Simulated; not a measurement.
Reactions of FGeH$_{5}$OSi (`[OH][GeH]([F])[SiH3]`).

Gas-phase electronic energies from the program, PBE0-D4/def2-TZVP geometries. CBS: MP2 limit from def2 TZ/QZ plus the TZ coupled-cluster correction, frozen cores. This one scheme is used for every species. Functionals use def2-TZVPP. B3LYP here is the variant with VWN-RPA as its local correlation; programs differ in this. For Ge outer-core shells are correlated without core-valence functions, which leaves a few kJ/mol of doubt a bond. Scalar relativity is left out up to krypton. Each species was taken in one conformer, which may not be the lowest.

| reaction | CCSD(T)/CBS(def2) (eV) |
| --- | --- |
| `[OH][GeH]([F])[SiH3]` + NH₃ → `[NH2][GeH]([F])[SiH3]` + H₂O | 0.18 |
| `[OH][GeH]([F])[SiH3]` → `[OH][GeH2][F]` + `[SiH2]` | 2.59 |
| `[OH][GeH]([F])[SiH3]` + CH₄ → `[CH3][GeH]([F])[SiH3]` + H₂O | 0.50 |
| `[OH][GeH]([F])[SiH3]` + H₂ → `[OH][GeH2][SiH3]` + H–F | 0.57 |
| `[OH][GeH]([F])[SiH3]` + SiH₄ → `[OH][GeH]([SiH3])[SiH3]` + H–F | 0.58 |
| `[OH][GeH]([F])[SiH3]` + H–F → `[OH][GeH]([F])[F]` + SiH₄ | ? |
| `[OH][GeH]([F])[SiH3]` + `N[CH2][GeH2][OH]` → `N[CH2][GeH]([OH])[F]` + `[OH][GeH2][SiH3]` | ? |
| `[OH][GeH]([F])[SiH3]` → `[OH][GeH]` + `F[SiH3]` | 0.61 |
| `[OH][GeH]([F])[SiH3]` + H₂O → `[OH][GeH]([OH])[F]` + SiH₄ | ? |
| `[OH][GeH]([F])[SiH3]` + H₂ → `[F][GeH2][SiH3]` + H₂O | 0.23 |

Question: Fill in the missing values. (Estimate.)

Answer: the program gave: `[OH][GeH]([F])[SiH3]` + H–F → `[OH][GeH]([F])[F]` + SiH₄: -0.63 eV; `[OH][GeH]([F])[SiH3]` + `N[CH2][GeH2][OH]` → `N[CH2][GeH]([OH])[F]` + `[OH][GeH2][SiH3]`: -0.03 eV; `[OH][GeH]([F])[SiH3]` + H₂O → `[OH][GeH]([OH])[F]` + SiH₄: -0.37 eV.

Largest T1 diagnostic: 0.016, for `[OH][GeH]`.

Wall-clock times of runs on species here (2 to 12 atoms): PBE0-D4/def2-TZVPP single point (20 runs), 0.05 to 3.8 s each; PBE0-D4/def2-TZVP vibrational analysis (18 runs), 0.15 s to 2.6 min each. They ran on 2 to 4 threads of various AMD EPYC, Arm Neoverse and Intel Xeon processors (where recorded). Some hosts were shared with other jobs. The program was a development build.
